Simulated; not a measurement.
Bh XXVIII, 80 electrons, occupied as [Hg] (not the ground configuration).

Method: Dirac Kohn-Sham, relativistic LDA (MacDonald-Vosko exchange, VWN5 correlation), spin-unpolarised, spherical densities, finite nucleus; Fermi nuclear charge, rms radius 5.97 fm (estimated from 0.836 A^(1/3) + 0.57 fm); computed with a radial shooting solver on a logarithmic mesh with Libxc functionals.

Energy parts (hartree):
part                        energy
total                  -41368.1892
kinetic                 56043.5207
electron-nucleus      -109705.4775
Hartree                 12758.6439
exchange-correlation     -464.8763

Orbitals (lengths in bohr, moments of r in powers of bohr; <r^-3> diverges for s and p1/2):
orbital,occ.,eigenvalue (hartree),<r^-3>,<r>,<1/r>,<r^2>
1s1/2,2,-6192.209,-,0.01077,165.0,0.0001672
2s1/2,2,-1252.882,-,0.04421,43.45,0.002394
2p1/2,2,-1218.255,-,0.03480,43.69,0.001576
2p3/2,4,-915.7820,61300,0.04722,27.11,0.002723
3s1/2,2,-351.4239,-,0.1163,15.44,0.01565
3p1/2,2,-334.9469,-,0.1079,15.41,0.01377
3p3/2,4,-262.4011,16320,0.1300,10.99,0.01970
3d3/2,4,-236.8009,2955,0.1110,10.90,0.01448
3d5/2,6,-223.6001,2051,0.1172,10.17,0.01600
4s1/2,2,-116.5084,-,0.2490,6.635,0.07022
4p1/2,2,-108.6199,-,0.2448,6.544,0.06845
4p3/2,4,-88.12613,4723,0.2854,5.027,0.09256
4d3/2,4,-75.82522,832.5,0.2768,4.868,0.08820
4d5/2,6,-72.31524,558.8,0.2878,4.609,0.09516
4f5/2,6,-56.12684,151.1,0.2666,4.401,0.08203
4f7/2,8,-55.09837,138.2,0.2718,4.304,0.08507
5s1/2,2,-47.35011,-,0.4861,3.140,0.2640
5p1/2,2,-43.84690,-,0.4936,3.047,0.2733
5p3/2,4,-37.65918,1457,0.5628,2.487,0.3545
5d3/2,4,-32.38606,241.5,0.5846,2.332,0.3851
5d5/2,6,-31.37902,162.3,0.6031,2.237,0.4093
6s1/2,2,-24.73746,-,0.8593,1.696,0.8190

The highest occupied level is 6s1/2 at -673.14 eV. The electron density at the nucleus is 2.197e+07 e/bohr^3.

Cost: the run behind this took 0.18 s (wall time) on one thread (processor not recorded).
